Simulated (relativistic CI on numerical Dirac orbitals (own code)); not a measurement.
Method of calculation: Dirac-Coulomb-Breit CI, KLI orbitals optimised for each configuration, model QED, unscaled Slater integrals (own radial code, finite nucleus).

The strongest absorption lines from the ground level of an ion, among the configurations computed and to levels below about 2730 eV (vacuum wavelength in Å, gf): 7.9597 (0.13), 10.265 (0.66), 10.818 (0.035), 11.493 (0.6), 12.311 (0.52), 29.051 (3.8), 35.777 (0.38), 40.933 (0.00059).

(1) Which ion is it?
A. Cm52+
B. Rf58+
C. Cm48+
D. Cm50+

Answers

(1) D. Cm50+ has 46 electrons and the ground level 4s2 4p6 4d10 1S_0; the strongest line goes to 4s2 4p6 4d9 4f 1P°_1. The pattern of lines fixes the number of electrons, and along that sequence the line energies rise steadily with the charge (about as its square where n changes within one kind of shell, about linearly where n is kept but much faster in heavy ions where fine structure, which grows about as Z⁴, sets the gap, and irregularly where shells cross), which fixes Z. Configurations outside the model, such as inner-shell arrays, can give stronger lines. At this charge energies of transitions that change n are usually good to better than 1 %, and those within a shell (Δn = 0) to a few per cent.

LS names give the leading component of a level, which can be under half, so a name can repeat, a term be missing and a line seem to break the LS rules.

Run time: the calculation behind this took 3.3 s on one thread of Arm Neoverse N1. The host was shared, so the time is rough.
